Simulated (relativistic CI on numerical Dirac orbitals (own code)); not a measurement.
## What each ingredient does to the levels of Ac⁷⁷⁺

Base calculation: Dirac-Coulomb-Breit CI, orbitals from a KLI potential per configuration, QED by a radiative potential, unscaled Slater integrals.

CI space (outside the closed core [Ne]): 3s2, 3s 3p, 3p2, 3s 3d, 3d2, 3p 3d, 3p 4s, 3d 4s, 3s 4s, 3s 4p, 3s 4d, 3s 4f, 3s 5s, 3s 5p, 4s2, 3s 5d. Levels of other configurations are missing.

The lowest level and the first level of each name with at least 55 % of one term (blank where a level has no safe partner in the second run):

```
      Level  Base (eV)  Shift (eV)
   3s2 1S_0       0.00        0.00
3s 3p 3P°_0     190.60       +1.07
3s 3p 3P°_1     211.65       -0.95
   3p2 3P_0     452.32       -1.66
3s 3p 3P°_2    1094.36       +1.13
3s 3p 1P°_1    1141.83       -3.47
   3p2 3P_1    1337.17       +0.30
 3s 3d 3D_1    1364.22       -0.10
 3s 3d 3D_2    1387.05       -2.64
 3s 3d 3D_3    1558.70       -0.06
3p 3d 3F°_2    1568.20       +1.70
 3s 3d 1D_2    1580.15       -2.50
   3p2 3P_2    2249.20       -0.48
   3p2 1S_0    2274.39       -2.67
3p 3d 3P°_0    2503.22       -1.36
3p 3d 3P°_1    2503.53       -1.49
3p 3d 3F°_4    2670.18       +1.32
3p 3d 3D°_3    2707.30       -2.49
3p 3d 1P°_1    2723.94       -4.07
   3d2 3F_2    2746.61       -0.08
   3d2 3P_0    2781.65       -3.39
   3d2 3F_3    2935.66       +0.47
```

At this charge energies of transitions that change n are usually good to better than 1 %, and those within a shell (Δn = 0) to a few per cent.

One thing was changed in a second run, which moved the levels as shown. Which?
A. valence Slater integrals scaled by 0.9
B. configuration mixing switched off
C. one mean potential for all configurations
D. Breit term removed
E. QED terms removed

A. Valence Slater integrals scaled by 0.9. Scaling acts on the splittings between terms and on the mixing, and leaves the fine structure of pure LS terms nearly alone; in jj coupling it moves the levels of one term differently.

LS names give the leading component of a level, which can be under half, so a name can repeat, a term be missing and a line seem to break the LS rules.

Timing: of two timed runs behind this, the shorter took 1.1 s of wall time and the longer 1.4 s, on one thread (processor not recorded).
